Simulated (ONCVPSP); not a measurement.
# Np, ONCV: configuration errors across variants

Np, optimised norm-conserving Vanderbilt (ONCV), made with ONCVPSP 4.0.1 (PBEsol, scalar-relativistic). Core [Xe] 4f14 5d10, reference 5f4 6s2 6p6 6d1 7s1 (charge +1). Waves: 6s+7s: rc 2.35 bohr, ncon 4, nbas 7, qcut 4.4 1/bohr, 3 projectors, debl 1.5 Ha; 6p: rc 2.35 bohr, ncon 4, nbas 8, qcut 4.6 1/bohr, 2 projectors, debl 2.2 Ha; 6d: rc 3.20 bohr, ncon 4, nbas 8, qcut 6 1/bohr, 2 projectors, debl 2.9 Ha; 5f: rc 1.55 bohr, ncon 4, nbas 8, qcut 11.9 1/bohr, 1 projector. Local part: polynomial inside 1.35 bohr (lpopt 5, dvloc0 3 Ha). Core correction: Teter function fitted to the true core (icmod 2), fcfact 0.45.

All-electron excitation energies from the reference (eV): (1) 5f4 6s2 6p6 6d1 7s2 -6.856; (2) 5f4 6s2 6p6 6d1 7s0 12.237; (3) 5f4 6s2 6p6 6d0 7s0 30.553; (4) 5f4 6s2 6p6 6d1.5 7s1.5 -5.813.

1 further variants failed, have other tests or too few solved ones, and are left out.

A true bound ghost makes a file unfit for plane-wave use even where its test errors are small: the radial tests pick states by their node count and pass the ghost by.

Errors AE − PS in meV (a dash: test not solved or not reliable):

| change | (1) | (2) | (3) | (4) | bound ghosts | GHOST(+) flags above zero |
| --- | --- | --- | --- | --- | --- | --- |
| base | +3.3 | -7.3 | -19 | +2.4 | none | s, p |
| local potential polynomial inside 1.35 bohr (lpopt 5, dvloc0 0.5 Ha) | +3.3 | -7.3 | -19 | +2.4 | none | s, p, d |
| local potential polynomial inside 1.35 bohr (lpopt 5, dvloc0 2.5 Ha) | +3.3 | -7.3 | -19 | +2.4 | none | s, p |
| local potential polynomial inside 1.35 bohr (lpopt 5, dvloc0 4.5 Ha) | +3.3 | -7.3 | -19 | +2.4 | none | s |
| local potential polynomial inside 1.35 bohr (lpopt 5, dvloc0 6.5 Ha) | +3.3 | -7.3 | -19 | +2.4 | none | s, p |
| local potential polynomial inside 1.35 bohr (lpopt 5, dvloc0 7.5 Ha) | +3.3 | -7.4 | -19 | +2.4 | none | s, p |
| local potential polynomial inside 1.35 bohr (lpopt 5, dvloc0 9 Ha) | +3.3 | -7.4 | -19 | +2.3 | none | s |

Give the same row for: local potential polynomial inside 1.35 bohr (lpopt 5, dvloc0 -2 Ha).

+3.4, -7.2, -19, +2.4; bound ghosts: s; GHOST(+) flags above zero: p, d.

Cost: 8 timed runs behind this took 5.8 to 6.7 s of wall time each (median 6.1 s), on one thread (processor not recorded).
